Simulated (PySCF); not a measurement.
Precursor series Mo OH-CH3. Gas-phase values, no solvent. One relaxed conformer stands for each flexible species; it need not be the lowest.

All values below come from PySCF with TPSSh-D3(BJ)/def2-TZVP // BP86-D3(BJ)/def2-SVP. All candidates: neutral, multiplicity 1. 

```json
{
 "HOMO–LUMO gap": "3.82 eV",
 "HOMO": "-7.24 eV",
 "LUMO": "-3.43 eV"
}
```

Question: Identify which member has these values.
A. [Mo(OH)3(CH3)3]
B. [Mo(OH)6]
C. [Mo(OH)5(CH3)]
D. [Mo(OH)4(CH3)2]

Answer: C, [Mo(OH)5(CH3)]. The others give [Mo(OH)6]: 3.90 eV, -7.91 eV, -4.01 eV; [Mo(OH)4(CH3)2]: 3.20 eV, -6.78 eV, -3.57 eV; [Mo(OH)3(CH3)3]: 3.48 eV, -6.58 eV, -3.09 eV
